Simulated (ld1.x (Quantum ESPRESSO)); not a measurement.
## Pa (Z = 91): PAW pseudisation with PW91, scalar-relativistic reference atom.

```
Element                 : protactinium
Generator               : ld1.x (Quantum ESPRESSO) 7.5
Type                    : PAW
Functional              : PW91
Relativity              : scalar-relativistic
Frozen core             : [Xe] 4f14 5d10
Valence charge          : 13
Reference configuration : 5f2 6s2 6p6 6d2 7s1 7p0
Partial waves           : 6s (bound): rcut 1.90, rcutus 2.20 bohr; 7s (bound): rcut 1.90, rcutus 2.20 bohr; 6p (bound): rcut 2.65, rcutus 3.30 bohr; 7p (bound, empty): rcut 2.65, rcutus 3.30 bohr; 6d (bound): rcut 3.15, rcutus 3.80 bohr; 6d channel at 1.6 Ry: rcut 3.15, rcutus 3.80 bohr; 5f (bound): rcut 1.60, rcutus 1.80 bohr; 5f channel at 5.05 Ry: rcut 1.60, rcutus 1.80 bohr
Local potential         : all-electron potential smoothed inside 1.40 bohr (lloc = -2)
Core correction         : Bessel-smoothed model core inside 1.80 bohr
Augmentation charge     : PSQ, inside the norm-conserving radii
```

**Question.** Is the overlap operator S = 1 + Σ q|β⟩⟨β| positive definite (Bessel basis up to 400 Ry)?

**Answer.** No: its lowest eigenvalue is -0.324, in the p channel, so the generalised eigenproblem breaks down once the basis is large enough.

Its largest configuration-test error is -48 meV (5f2 6s2 6p6 6d1 7s1 7p0). Test run stopped at test 3 of 7 (negative rho).

The ghost test of this file was not conclusive. Its overlap operator is not positive definite in a basis up to 400 Ry (lowest eigenvalue p -0.32), so the file is unfit for use: the generalised eigenproblem breaks down once the basis is large enough, and its test numbers describe a broken file.

The run behind this took 10 s on one thread (processor not recorded).
